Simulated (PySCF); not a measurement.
**Does the structure fit the spectrum?**

A compound C₄HClN₄ gives the data below (simulated from a calculation) and was assigned the structure `N#Cc1cc(Cl)nnn1`.

$^{13}$C{$^{1}$H} NMR (computed): δ 184.3 (C), 173.5 (CH), 159.0 (C), 119.5 (C).

$^{1}$H NMR (500 MHz, computed): δ 9.31 (s, 1H).

- NMR shieldings at PBE0/pcSseg-1/GIAO
- structure optimised with GFN2-xTB
- code: PySCF 2.14
- isolated molecule, relativity neglected, one computed conformer

Shifts are taken against calculated references (same method and geometry level): $^{1}$H and $^{13}$C vs TMS.

**Question.** Compare with the shifts computed for the proposed structure, pairing carbons in order of shift.

**Answer.** Structure with atom numbers: `[N:1]#[C:2][c:3]1[cH:4][c:5]([Cl:6])[n:7][n:8][n:9]1`. Hydrogens are named by the atom that carries them.

| atom | computed for proposal | given list | difference |
| --- | --- | --- | --- |
| C5 | 171.1 | 184.3 | -13.2 |
| C3 | 141.2 | 173.5 | -32.3 |
| C4 | 130.6 | 159.0 | -28.4 |
| C2 | 120.1 | 119.5 | +0.6 |

The rms difference is 22.5 ppm and the largest -32.3 ppm at C3 (substituted aromatic carbon next to a ring nitrogen). The carbon types in order of shift don't match either: C, C, CH, C for the proposal against C, CH, C, C in the data. The proposal doesn't fit.

**Question.** Which isomer fits?

**Answer.** `InChI=1S/C4HClN4/c5-4-8-2-7-3(1-6)9-4/h2H`.

Carbon types of the structure: 3 × C, 1 × CH, which accounts for all hydrogens. δC 184.3: aromatic carbon bearing chlorine. δC 159.0: substituted aromatic carbon next to a ring nitrogen. δC 119.5: nitrile carbon; typical of a nitrile. δH 9.31: hydrogen on an aromatic CH between two ring heteroatoms; ring-current deshielding.

This is the structure that produced the data.

Carbons that carry Cl, above all several Cl atoms, come out too deshielded, partly because spin–orbit coupling is missing. Shifts are as computed. Against solution values, carbons near 30 ppm lie about +3 ppm off and those near 130 ppm about +5 ppm; carbons on Cl a further +6 ppm. Of 1211 compounds with measured shifts, 218 miss one by over three times the rms of a fit or turn the order of signals round; such compounds aren't used in these exercises.

Of two timed runs behind this (PBE0/pcSseg-1 NMR shielding; inputs of 10 atoms), the shorter needed 22 s of wall time and the longer 73 s, on one thread (processor not recorded).
